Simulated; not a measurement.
Reactions of `C#[C][GeH2][GaH2]`.

Computed with an electronic-structure code on PBE0-D4/def2-TZVP structures; ΔE is electronic, products minus reactants. CBS: MP2 limit from def2 TZ/QZ plus the TZ coupled-cluster correction, frozen cores. This one scheme is used for every species. Double bonds are as drawn, so ΔE can hold a change between cis and trans. DFT in def2-TZVPP. Elements past krypton have def2 core potentials. For Ga, Ge, Te outer-core shells are correlated without core-valence functions, which leaves a few kJ/mol of doubt a bond. Scalar relativity is left out up to krypton. Each species was taken in one conformer, which may not be the lowest. Close contacts that the SMILES don't draw, and that count in the energies: Ga···O 2.36 Å in `O/C=[C](/Cl)[GaH2]`.

```tsv
reaction	CCSD(T)/CBS(def2) (kJ/mol)
`C#[C][GeH2][GaH2]` + NH₃ → `C#[C][GeH2][NH2]` + `[GaH3]`	?
`C#[C][GeH2][GaH2]` + H₂ → `[GaH2][GeH3]` + `C#C`	-1
`C#[C][GeH2][GaH2]` + H–F → `[F][GeH2][GaH2]` + `C#C`	?
`C#[C][GeH2][GaH2]` + H₂O → `C#[C][GeH2][OH]` + `[GaH3]`	?
`C#[C][GeH2][GaH2]` + HCl → `C#[C][GeH2][Cl]` + `[GaH3]`	-26
`C#[C][GeH2][GaH2]` + `O/C=C\Cl` → `O/C=[C](/Cl)[GaH2]` + `C#[C][GeH3]`	47
`C#[C][GeH2][GaH2]` + H₂Te → `[GaH2][GeH2][TeH]` + `C#C`	-56
`C#[C][GeH2][GaH2]` + H₂ → `C#[C][GeH3]` + `[GaH3]`	23
`C#[C][GeH2][GaH2]` + H–F → `C#[C][GeH2][F]` + `[GaH3]`	-9
`C#[C][GeH2][GaH2]` + CH₃OH → `C[O][GeH2][GaH2]` + `C#C`	1
```

(1) Fill in the missing values. (Best estimate.)

Largest T1 diagnostic: 0.013, for `C#[C][GeH2][GaH2]`.

Results:

(1) The program gave: `C#[C][GeH2][GaH2]` + NH₃ → `C#[C][GeH2][NH2]` + `[GaH3]`: +39.2 kJ/mol; `C#[C][GeH2][GaH2]` + H–F → `[F][GeH2][GaH2]` + `C#C`: -24.8 kJ/mol; `C#[C][GeH2][GaH2]` + H₂O → `C#[C][GeH2][OH]` + `[GaH3]`: +23.8 kJ/mol.

Wall times of runs on species here (2 to 11 atoms): PBE0-D4/def2-TZVPP single point (21 runs), 0.05 to 6 s each; PBE0-D4/def2-TZVP vibrational analysis (21 runs), 0.15 s to 4.2 min each. They ran on 2 to 4 threads of various AMD EPYC and Arm Neoverse processors (where recorded). Some hosts were shared with other jobs. The program was a development build.
